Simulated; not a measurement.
Results of a calculation; reference values are marked as such.
Ionisation ladder of einsteinium, from Es XLV to Es LXVI. Each ion is in the ground configuration listed by NIST, and IE = E(next ion) - E(this ion). Code: a radial shooting solver on a logarithmic mesh with Libxc functionals. Model: Dirac Kohn-Sham, PBE, spin-unpolarised, spherical densities, finite nucleus; open shells fill j = l - 1/2 first; Fermi nuclear charge, rms radius 5.85 fm (estimated from 0.836 A^(1/3) + 0.57 fm).

| species | configuration | E (hartree) | IE, Delta-SCF (eV) | -e(HOMO) (eV) | HOMO | <r> HOMO (bohr) | IE, NIST (eV) | kind | error (eV) |
|---|---|---|---|---|---|---|---|---|---|
| Es XLV | [Kr] 4d10 4f9 | -32820.8354 | 2203.0 | 2164.0 | 4f7/2 | 0.285 | 2130 | theory | +73.0 |
| Es XLVI | [Kr] 4d10 4f8 | -32739.8760 | 2281.8 | 2242.2 | 4f7/2 | 0.283 | 2220 | theory | +61.8 |
| Es XLVII | [Kr] 4d10 4f7 | -32656.0206 | 2361.6 | 2321.6 | 4f7/2 | 0.280 | 2300 | theory | +61.6 |
| Es XLVIII | [Kr] 4d10 4f6 | -32569.2319 | 2465.6 | 2424.5 | 4f5/2 | 0.274 | 2410 | theory | +55.6 |
| Es XLIX | [Kr] 4d10 4f5 | -32478.6231 | 2548.4 | 2506.8 | 4f5/2 | 0.272 | 2490 | theory | +58.4 |
| Es L | [Kr] 4d10 4f4 | -32384.9719 | 2632.2 | 2590.1 | 4f5/2 | 0.269 | 2580 | theory | +52.2 |
| Es LI | [Kr] 4d10 4f3 | -32288.2412 | 2717.0 | 2674.4 | 4f5/2 | 0.267 | 2680 | theory | +37.0 |
| Es LII | [Kr] 4d10 4f2 | -32188.3941 | 2802.8 | 2759.7 | 4f5/2 | 0.265 | 2760 | theory | +42.8 |
| Es LIII | [Kr] 4d10 4f1 | -32085.3939 | 2889.6 | 2846.0 | 4f5/2 | 0.263 | 2850 | theory | +39.6 |
| Es LIV | [Kr] 4d10 | -31979.2046 | 3296.1 | 3256.5 | 4d5/2 | 0.289 | 3294 | theory | +2.1 |
| Es LV | [Kr] 4d9 | -31858.0737 | 3375.8 | 3335.9 | 4d5/2 | 0.288 | 3370 | theory | +5.8 |
| Es LVI | [Kr] 4d8 | -31734.0161 | 3456.0 | 3415.8 | 4d5/2 | 0.286 | 3449 | theory | +7.0 |
| Es LVII | [Kr] 4d7 | -31607.0110 | 3536.7 | 3496.3 | 4d5/2 | 0.285 | 3535 | theory | +1.7 |
| Es LVIII | [Kr] 4d6 | -31477.0382 | 3618.0 | 3577.3 | 4d5/2 | 0.283 | 3616 | theory | +2.0 |
| Es LIX | [Kr] 4d5 | -31344.0776 | 3699.9 | 3658.9 | 4d5/2 | 0.282 | 3694 | theory | +5.9 |
| Es LX | [Kr] 4d4 | -31208.1095 | 3871.1 | 3828.7 | 4d3/2 | 0.273 | 3866 | theory | +5.1 |
| Es LXI | [Kr] 4d3 | -31065.8492 | 3956.2 | 3913.5 | 4d3/2 | 0.271 | 3947 | theory | +9.2 |
| Es LXII | [Kr] 4d2 | -30920.4625 | 4041.8 | 3998.9 | 4d3/2 | 0.270 | 4038 | theory | +3.8 |
| Es LXIII | [Kr] 4d1 | -30771.9303 | 4127.9 | 4084.7 | 4d3/2 | 0.269 | 4120 | theory | +7.9 |
| Es LXIV | [Kr] | -30620.2341 | 4464.4 | 4423.3 | 4p3/2 | 0.281 | 4456 | theory | +8.4 |
| Es LXV | [Ar] 3d10 4s2 4p5 | -30456.1709 | 4546.6 | 4505.5 | 4p3/2 | 0.280 | 4537 | theory | +9.6 |
| Es LXVI | [Ar] 3d10 4s2 4p4 | -30289.0852 | 4629.0 | 4587.8 | 4p3/2 | 0.279 | 4620 | theory | +9.0 |

Reference values: NIST Atomic Spectra Database (exp. = measured, semi-emp. = semi-empirical, theory = theoretical value adopted there). The ionisation energy per charge of the ion left behind rises most, in proportion, at Es LIV ([Kr] 4d10), from 54.520 to 61.040 eV. Spin polarisation and multiplet splitting are left out, so open shells lie too high by an amount that depends on their filling.

Beside tabulated values, note that spin-unpolarised runs miss the spin-polarisation part of the exchange energy of open shells.

Cost: 23 timed runs behind this took 0.09 to 0.13 s of wall time each (median 0.11 s), on one thread (processor not recorded).
